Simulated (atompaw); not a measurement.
# Logarithmic derivatives: cadmium (Cd), PAW (atompaw)

Cd (Z = 48), PAW, made with atompaw 4.2.0.5 (PBE, scalar-relativistic). Core [Kr], reference 4d10 5s2 5p0. Waves: 5s (bound): rc 2.30 bohr; 5s channel at 0.95 Ry: rc 2.30 bohr; 5p (bound, empty): rc 2.95 bohr; 5p channel at 1.85 Ry: rc 2.95 bohr; 4d (bound): rc 1.15 bohr; 4d channel at 3 Ry: rc 2.95 bohr. Local part: bessel scheme, radius 2.40 bohr. Core correction: smooth core density matched at 2.85 bohr. Augmentation charge: besselshape compensation charge, radius 2.65 bohr; PAW radius 2.95 bohr; waves and projectors: custom polynom gramschmidtortho.

The phase is arctan(r·u′/u) with u = r·R(r), unwrapped; energies in Ry, scanned from -3 to 5 Ry. A pole is an energy at which the radial function vanishes at the test radius. The pseudo phase is shifted by a multiple of π to meet the all-electron one at the reference energy, and phase errors are pseudo minus all-electron; the curves can meet again beyond the range given. Levels narrower than the energy grid can be missing from the lists of poles.

Question: For each channel, where are the poles, and over which energies does the pseudopotential scatter like the atom?

Answer:

```
channel  radius (bohr)  reference energy (Ry)  poles, all-electron  poles, pseudo  unbroken range about the reference energy with phases within 0.05 rad  phase error 1 Ry above the reference energy (rad)
      s           2.96                  -0.42                 0.66           0.66                                                              below 3.1                                             -0.000
      p           2.96                  -0.09                 1.66           1.66                                                              below 3.9                                             -0.000
      d           2.96                  -0.86          -0.79, 3.54    -0.79, 3.54                                                              below 0.9                                             -0.011
```

Phases in the p channel:

```csv
E (Ry),all-electron,pseudo
-3.00,1.362,1.361
-2.76,1.352,1.351
-2.52,1.340,1.339
-2.28,1.325,1.325
-2.04,1.308,1.308
-1.80,1.287,1.287
-1.56,1.261,1.260
-1.32,1.226,1.226
-1.08,1.178,1.178
-0.84,1.108,1.108
-0.60,0.996,0.995
-0.36,0.790,0.790
-0.12,0.364,0.364
0.12,-0.369,-0.369
0.36,-0.940,-0.940
0.60,-1.217,-1.217
0.84,-1.361,-1.361
1.08,-1.449,-1.449
1.32,-1.509,-1.509
1.56,-1.555,-1.555
1.80,-1.592,-1.592
2.04,-1.625,-1.625
2.28,-1.655,-1.655
2.52,-1.686,-1.686
2.76,-1.719,-1.719
3.00,-1.756,-1.758
3.24,-1.802,-1.806
3.48,-1.862,-1.871
3.72,-1.949,-1.970
3.96,-2.090,-2.143
4.20,-2.354,-2.507
4.44,-2.883,-3.251
4.68,-3.601,-3.936
4.92,-4.053,-4.255
```

Timing: the atompaw run behind this took 2.4 s of wall time on one thread (processor not recorded).
